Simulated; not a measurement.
Al(SMe2)Me3 (C₅H₁₅AlS). The state is a singlet with charge 0. Geometry PBE-D4/def2-SVP.

```tsv
atom	x (Å)	y (Å)	z (Å)
Al1	0.992	0.094	0.425
S2	-1.532	-0.017	0.488
C3	-1.877	-1.552	-0.427
C4	-1.999	1.232	-0.750
H5	-1.310	-1.574	-1.377
H6	-2.965	-1.646	-0.613
H7	-1.541	-2.385	0.219
H8	-1.409	1.103	-1.678
H9	-3.084	1.169	-0.962
H10	-1.766	2.217	-0.303
C11	1.350	-0.339	-1.491
H12	2.435	-0.197	-1.700
H13	0.820	0.316	-2.219
H14	1.124	-1.393	-1.763
C15	1.372	-1.329	1.762
H16	2.470	-1.447	1.896
H17	0.992	-2.331	1.464
H18	0.957	-1.100	2.767
C19	1.192	1.996	0.976
H20	2.269	2.237	1.121
H21	0.692	2.226	1.942
H22	0.816	2.721	0.221
```

B3LYP takes the VWN-RPA correlation.

(1) Estimate the orbital energies around the gap (eV) with PBE-D4/def2-SVP, r2SCAN-D4/def2-TZVP, B3LYP-D4/6-31G, PBE0-D4/def2-SVP, CAM-B3LYP-D4/def2-TZVP.

Results:

(1) 
```
orbital  PBE-D4/def2-SVP  r2SCAN-D4/def2-TZVP  B3LYP-D4/6-31G  PBE0-D4/def2-SVP  CAM-B3LYP-D4/def2-TZVP
 HOMO−5            -8.40                -8.88           -9.61             -9.90                  -11.46
 HOMO−4            -8.31                -8.79           -9.54             -9.82                  -11.37
 HOMO−3            -7.91                -8.26           -8.95             -9.32                  -10.77
 HOMO−2            -6.33                -6.64           -7.33             -7.61                   -8.97
 HOMO−1            -5.57                -5.94           -6.55             -6.88                   -8.33
   HOMO            -5.55                -5.92           -6.53             -6.86                   -8.31
   LUMO            -0.52                -0.65            0.60              0.48                    1.10
 LUMO+1             0.24                 0.20            1.23              1.09                    1.40
 LUMO+2             0.40                 0.53            1.35              1.39                    1.80
 LUMO+3             0.91                 1.05            1.58              1.76                    2.23
 LUMO+4             1.31                 1.46            2.31              2.20                    2.60
 LUMO+5             1.60                 1.77            2.51              2.53                    2.82
```

Wall time of the runs with 22 atoms in the input: B3LYP-D4/6-31G single point, 2.7 s; PBE-D4/def2-SVP single point, 2.8 s; PBE0-D4/def2-SVP single point, 3.2 s; r2SCAN-D4/def2-TZVP single point, 3.4 s; CAM-B3LYP-D4/def2-TZVP single point, 6 s. They ran on one NVIDIA H100 GPU, with 2 threads of AMD EPYC 7R13. Launch command: `dft run in.yaml --threads 2 --pin off --events-out ev --progress --plain --max-ram 22528MiB --backend cuda --devices 0, --max-vram 18GiB`. Each time covers all that its run computed. The hosts and some GPUs were shared, and the program was a development build.
